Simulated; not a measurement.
Results of a calculation; reference values are marked as such.
The berkelium ion Bk2+, 95 electrons, occupied as [Xe] 4f14 5d10 5f9.25 6s1.75 6p6 (fractional occupations, a model configuration).

Code: a radial shooting solver on a logarithmic mesh with Libxc functionals. Model: Dirac Kohn-Sham, PBE, spin-unpolarised, spherical densities, finite nucleus; open shells fill j = l - 1/2 first; Fermi nuclear charge, rms radius 5.82 fm (estimated from 0.836 A^(1/3) + 0.57 fm).

Energy parts (Ry):
total: -64396.0770
kinetic: 81194.0848
electron-nucleus: -168286.6083
Hartree: 23753.3703
exchange-correlation: -1056.9238

Orbitals (lengths in bohr, moments of r in powers of bohr):
\begin{tabular}{lrrr}
orbital & occ. & eigenvalue (Ry) & <r^2> \\ \hline
1s1/2 & 2 & -9680.680 & 0.0002249 \\
2s1/2 & 2 & -1846.085 & 0.003282 \\
2p1/2 & 2 & -1785.850 & 0.002229 \\
2p3/2 & 4 & -1418.640 & 0.003388 \\
3s1/2 & 2 & -474.4954 & 0.02127 \\
3p1/2 & 2 & -446.4613 & 0.01897 \\
3p3/2 & 4 & -360.6814 & 0.02503 \\
3d3/2 & 4 & -316.2036 & 0.01865 \\
3d5/2 & 6 & -299.3461 & 0.02024 \\
4s1/2 & 2 & -125.2136 & 0.09752 \\
4p1/2 & 2 & -112.2588 & 0.09651 \\
4p3/2 & 4 & -89.30296 & 0.1228 \\
4d3/2 & 4 & -68.70374 & 0.1205 \\
4d5/2 & 6 & -64.56258 & 0.1286 \\
4f5/2 & 6 & -37.43057 & 0.1186 \\
4f7/2 & 8 & -36.30401 & 0.1224 \\
5s1/2 & 2 & -29.10289 & 0.4057 \\
5p1/2 & 2 & -23.85392 & 0.4349 \\
5p3/2 & 4 & -18.08899 & 0.5542 \\
5d3/2 & 4 & -10.38082 & 0.6823 \\
5d5/2 & 6 & -9.52394 & 0.7327 \\
6s1/2 & 1.75 & -4.99073 & 1.991 \\
6p1/2 & 2 & -3.45755 & 2.498 \\
6p3/2 & 4 & -2.56644 & 3.452 \\
5f5/2 & 6 & -1.32257 & 1.825 \\
5f7/2 & 3.25 & -1.21586 & 1.976 \\
7s1/2 & 0 & -1.11398 & 12.54 \\
6d3/2 & 0 & -0.99922 & 8.043 \\
6d5/2 & 0 & -0.94550 & 8.842 \\
7p1/2 & 0 & -0.81381 & 17.59 \\
7p3/2 & 0 & -0.70044 & 22.46 \\
\end{tabular}

The highest occupied level is 5f7/2 at -16.543 eV. The electron density at the nucleus is 9.452e+06 e/bohr^3.

Cost: the calculation behind this took 0.3 s of wall time on one thread of Arm Neoverse N1. The host was shared, so the time is rough.
